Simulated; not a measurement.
`[SiH3]C1=CN1[SiH3]` + `C#CO` → `C#CO[SiH3]` + `[SiH3]C1=CN1`  (ligand exchange at the Si–N bond)

Isolated molecules relaxed with PBE0-D4/def2-TZVP; ΔE leaves out vibrations. CBS: MP2 limit from def2 TZ/QZ plus the TZ coupled-cluster correction, frozen cores. This one scheme is used for every species. Functionals use def2-TZVPP. B3LYP here is the variant with VWN-RPA as its local correlation; programs differ in this. Each species was taken in one conformer, which may not be the lowest.

| level | ΔE (kcal/mol) |
| --- | --- |
| r2SCAN-D4 | -14.6 |
| B3LYP-D4 | -14.7 |
| ωB97X-V | -15.9 |
| MP2/def2-TZVPP | -15.2 |
| HF/def2-QZVPP | -19.2 |
| MP2/def2-QZVPP | -15.2 |
| HF/CBS(def2) | -19.2 |
| MP2/CBS(def2) | -15.0 |

Question: What does CCSD(T)/CBS give? (Estimate.)

Answer: the program gave: -15.5 kcal/mol. The listed levels differ from it by 0.9, 0.8, -0.4, 0.3, -3.7, 0.3, -3.7, 0.5 kcal/mol.

Largest T1 diagnostic among the species: 0.014.

From PBE to PBE0 (25 % exact exchange), in def2-TZVPP and without D4, ΔE moves by −1.1 kcal/mol. The D4 term adds +1.4 kcal/mol with B3LYP and +0.8 kcal/mol with PBE0; it sums over pairs of atoms, weighted by their polarisabilities, and B3LYP, whose exchange is more repulsive, gets the larger term.

CCSD(T)/CBS has its own doubt, a few kJ/mol and more with outer-core shells, so smaller differences from it don't rank the levels.

Wall-clock times of runs on species here (5 to 12 atoms): PBE0-D4/def2-TZVPP single point (4 runs), 0.45 to 3.4 s each; wB97X-V/def2-TZVPP single point (4 runs), 1.1 to 9 s each; PBE0-D4/def2-TZVP relaxation (4 runs), 3.5 to 45 s each; PBE0-D4/def2-TZVP vibrational analysis (3 runs), 10 s to 2.1 min each. They ran on 2 to 4 threads of Arm Neoverse V1 or Arm Neoverse V2. The hosts were shared, and the program was a development build.
